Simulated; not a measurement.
Program: an electronic-structure code. Geometries: PBE0-D4/def2-TZVP. ΔE: electronic, gas phase. CCSD(T)/CBS is the MP2 limit (def2-TZVPP, def2-QZVPP) plus CCSD(T) − MP2 in def2-TZVPP, frozen cores. This one scheme is used for every species. Functionals use def2-TZVPP. B3LYP here is the variant with VWN-RPA as its local correlation; programs differ in this. For Ge outer-core shells are correlated without core-valence functions, which leaves a few kJ/mol of doubt a bond. Scalar relativity is left out up to krypton. Each species was taken in one conformer, which may not be the lowest.

Consider the formal exchange of groups at a Ge–S bond: `N#[C][GeH2][SH]` + CH₄ → `[CH3][GeH2][C]#N` + H₂S.

`N#[C][GeH2][SH]`:

```xyz
7

N    -0.026    0.502   -2.625
C    -0.074    0.092   -1.550
Ge   -0.126   -0.575    0.259
S    -0.415    1.111    1.650
H     1.201   -1.300    0.484
H    -1.349   -1.481    0.383
H     0.789    1.651    1.399
```

CH₄:

```xyz
5

C     0.000    0.000    0.000
H    -0.808   -0.726   -0.079
H     0.383    0.226   -0.995
H     0.801   -0.413    0.612
H    -0.376    0.913    0.461
```

`[CH3][GeH2][C]#N`:

Cartesian coordinates in Å:
```
C -0.361 -0.139 -1.255
Ge -0.401 -0.018 0.682
C 1.406 0.304 1.284
N 2.493 0.496 1.615
H 0.016 0.792 -1.678
H -1.368 -0.319 -1.634
H 0.287 -0.959 -1.564
H -0.841 -1.322 1.356
H -1.230 1.166 1.193
```

H₂S:

Z-matrix (Å, degrees):
```
S
H 1 1.341
H 1 1.341 2 92.3
```

```tsv
level	ΔE (kJ/mol)	difference from CCSD(T)/CBS
PBE0-D4	55.7	5.3
r2SCAN0-D4	56.0	5.6
PBE	55.7	5.3
r2SCAN	56.8	6.4
B3LYP	54.8	4.4
BHLYP	54.3	3.9
RPA@PBE/def2-TZVPP	46.6	-3.8
HF/def2-SVP	54.8	4.4
MP2/def2-SVP	55.7	5.3
CCSD(T)/def2-TZVPP	49.5	-0.9
CCSD(T)/CBS	50.4	0
```

Largest T1 diagnostic among the species: 0.012.

At CCSD(T), def2-SVP lies +3.0 kJ/mol from the extrapolated value and def2-TZVPP −0.9 kJ/mol. Leaving LDA and LC-ωPBE aside and taking each functional with its dispersion term where it has one, the values, not all of them listed here, spread over 6.5 kJ/mol, from ωB97X-V to B97M-V. LDA lies −5.4 kJ/mol from PBE without D4.

CCSD(T)/CBS has its own doubt, a few kJ/mol and more with outer-core shells, so smaller differences from it don't rank the levels.

Wall times of runs on species here (3 to 9 atoms): PBE0-D4/def2-TZVPP single point (4 runs), 0.25 to 4.7 s each; LC-wPBE/def2-TZVPP single point, 1.7 s; B97M-V/def2-TZVPP single point (4 runs), 0.55 to 8 s each; CCSD(T)/def2-QZVPP single point (2 runs), 4.8 to 8 s each; CCSD(T)/def2-TZVPP single point (4 runs), 0.3 s to 1.8 min each; PBE0-D4/def2-TZVP vibrational analysis (4 runs), 1.7 s to 4.5 min each. They ran on 2 threads of Intel Xeon 6975P-C (where recorded). Some hosts were shared with other jobs. The program was a development build.
